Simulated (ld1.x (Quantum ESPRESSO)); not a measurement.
Logarithmic derivatives: Ca, PAW

```
Element                 : calcium (Ca)
Generator               : ld1.x (Quantum ESPRESSO) 7.5
Type                    : PAW
Functional              : PBE
Relativity              : scalar-relativistic
Frozen core             : [Ne]
Valence charge          : 10
Reference configuration : 3s2 3p6 3d0 4s2 4p0
Partial waves           : 3s (bound): rcut 2.10, rcutus 2.30 bohr; 4s (bound): rcut 2.10, rcutus 2.30 bohr; 3p (bound): rcut 2.10, rcutus 2.45 bohr; 4p (bound, empty): rcut 2.10, rcutus 2.45 bohr; 3d (bound, empty): rcut 1.40, rcutus 1.80 bohr; 3d channel at 2.2 Ry: rcut 1.40, rcutus 1.80 bohr
Local potential         : all-electron potential smoothed inside 1.65 bohr (lloc = -1)
Core correction         : Bessel-smoothed model core inside 1.30 bohr
Augmentation charge     : PSQ, inside the norm-conserving radii
```

The phase is arctan(r·u′/u) with u = r·R(r), unwrapped; energies in Ry, scanned from -5 to 5 Ry. A pole is an energy at which the radial function vanishes at the test radius. The pseudo phase is shifted by a multiple of π to meet the all-electron one at the reference energy, and phase errors are pseudo minus all-electron; the curves can meet again beyond the range given. Levels narrower than the energy grid can be missing from the lists of poles.

Question: For each channel, where are the poles, and over which energies does the pseudopotential scatter like the atom?

Answer:

```csv
channel,radius (bohr),reference energy (Ry),"poles, all-electron","poles, pseudo",unbroken range about the reference energy with phases within 0.05 rad,phase error 1 Ry above the reference energy (rad)
s,2.65,-0.28,"-3.40, 3.02","-3.40, 3.10",the whole range,+0.003
p,2.65,-0.10,"-1.93, 3.89","-1.91, -0.60, 1.63",-0.4 to 0.2,-1.240
d,2.65,-0.14,0.33,0.33,the whole range,+0.000
```

The ghost test of this file was not conclusive. Its overlap operator is not positive definite in a basis up to 400 Ry (lowest eigenvalue s -0.02, p -6.24), so the file is unfit for use: the generalised eigenproblem breaks down once the basis is large enough, and its test numbers describe a broken file.

Phases in the p channel:

```tsv
E (Ry)	all-electron	pseudo
-5.00	1.387	4.541
-4.74	1.381	4.536
-4.48	1.373	4.530
-4.22	1.365	4.523
-3.96	1.356	4.515
-3.70	1.344	4.506
-3.44	1.330	4.494
-3.18	1.310	4.479
-2.92	1.282	4.456
-2.66	1.233	4.414
-2.40	1.098	4.300
-2.14	-0.541	2.673
-1.88	-1.614	1.545
-1.62	-1.732	1.444
-1.36	-1.788	1.403
-1.10	-1.830	1.381
-0.84	-1.871	1.392
-0.58	-1.918	-2.279
-0.32	-1.976	-1.994
-0.06	-2.054	-2.055
0.20	-2.170	-2.218
0.46	-2.355	-2.679
0.72	-2.676	-3.770
0.98	-3.190	-4.371
1.24	-3.730	-4.580
1.50	-4.085	-4.680
1.76	-4.289	-4.740
2.02	-4.413	-4.783
2.28	-4.495	-4.816
2.54	-4.554	-4.844
2.80	-4.598	-4.870
3.06	-4.633	-4.894
3.32	-4.662	-4.919
3.58	-4.687	-4.944
3.84	-4.709	-4.971
4.10	-4.729	-5.001
4.36	-4.748	-5.035
4.62	-4.767	-5.075
4.88	-4.785	-5.123
```

Timing: the calculation behind this took 1.6 s of wall time on one thread (processor not recorded).
